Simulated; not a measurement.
AsH2(OEt) (C2H7AsO). The state is a singlet with charge 0. Geometry r2SCAN-D4/def2-SVP, basis def2-TZVP.

```json
{"run": "A", "HOMO (eV)": "-8.50", "LUMO (eV)": "0.65"}
{"run": "B", "HOMO (eV)": "-9.78", "LUMO (eV)": "1.87"}
{"run": "C", "HOMO (eV)": "-9.39", "LUMO (eV)": "1.52"}
{"run": "D", "HOMO (eV)": "-5.76", "LUMO (eV)": "-1.22"}
{"run": "E", "HOMO (eV)": "-5.92", "LUMO (eV)": "-1.59"}
{"run": "F", "HOMO (eV)": "-6.61", "LUMO (eV)": "-0.76"}
```

LC-ωPBE has ω = 0.4 bohr⁻¹.

Problem. The runs used CAM-B3LYP, LC-ωPBE, LDA (SPW92), r2SCANh, revPBE, ωB97M-V. Estimate which is which.

Solution. A CAM-B3LYP (range-separated); B LC-ωPBE (range-separated); C ωB97M-V (range-separated); D revPBE (0 % exact exchange); E LDA (SPW92) (0 % exact exchange); F r2SCANh (10 % exact exchange). Exact exchange lowers occupied and raises empty levels; among semilocal functionals meta-GGAs tend to open the gap a little, and such runs are hard to tell apart. The gap grows from 4.33 eV (LDA (SPW92)) to 11.65 eV (LC-ωPBE).

Time and hardware: 6 timed runs behind this (inputs of 11 atoms) needed 0.95 to 8.5 s of wall time each (median 2.2 s), on 4 threads of Arm Neoverse V1. The hosts were shared, and the program was a development build.
